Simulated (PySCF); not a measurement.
¹⁹F chemical shifts

Computational details: structure optimised with GFN2-xTB, NMR shieldings at PBE0/pcSseg-1/GIAO, in PySCF 2.14.0 with density-fitted response routines (averaged over atoms made equivalent by symmetry, fast rotation or ring inversion, one conformer, relativity neglected, in vacuum).

Shieldings were converted by a linear fit to measured shifts: ¹⁹F (scatter 6.0 ppm rms, 7.0 ppm with the 5 outliers that the fit left out vs CFCl3, solution or neat liquid, with a term for F on sp3 carbon). Occasional misses reach two or three times the rms, and more in compound classes unlike the fitted ones.

Give the ¹⁹F shifts of `COC(=O)[C@H](C)CC(F)(F)F`, `FC(F)(F)[C@@H]1CCCCSC1`, `COCF`, `CC[C@H](OC)C(F)(F)C(=O)F`, `C=C(C)[C@@H](C)[C@H]1[C@H](F)[C@@H]1F`.

Answers


| compound | environment | δ (ppm) |
| --- | --- | --- |
| COC(=O)[C@H](C)CC(F)(F)F | fluorine of a CF3 group (×3) | -69.5 |
| FC(F)(F)[C@@H]1CCCCSC1 | fluorine of a CF3 group (×3) | -74.3 |
| COCF | fluorine on an sp3 carbon | -157.1 |
| [CH3:1][CH2:2][C@H:3]([O:4][CH3:5])[C:6]([F:7])([F:8])[C:9](=[O:10])[F:11] | F11: fluorine bonded to C | 31.6 |
| [CH3:1][CH2:2][C@H:3]([O:4][CH3:5])[C:6]([F:7])([F:8])[C:9](=[O:10])[F:11] | F8: fluorine of a CF2 group | -105.0 |
| [CH3:1][CH2:2][C@H:3]([O:4][CH3:5])[C:6]([F:7])([F:8])[C:9](=[O:10])[F:11] | F7: fluorine of a CF2 group | -107.4 |
| [CH2:1]=[C:2]([CH3:3])[C@@H:4]([CH3:5])[C@H:6]1[C@H:7]([F:8])[C@@H:9]1[F:10] | F10: fluorine on an sp3 carbon | -219.1 |
| [CH2:1]=[C:2]([CH3:3])[C@@H:4]([CH3:5])[C@H:6]1[C@H:7]([F:8])[C@@H:9]1[F:10] | F8: fluorine on an sp3 carbon | -226.8 |

Time and hardware: 5 timed runs behind this (PBE0/pcSseg-1 NMR shielding; inputs of 9 to 22 atoms) took 7.1 s to 1.7 min of wall time each (median 51 s), on one thread of Arm Neoverse N1 (where recorded). Some hosts were shared with other jobs, which can slow a run.
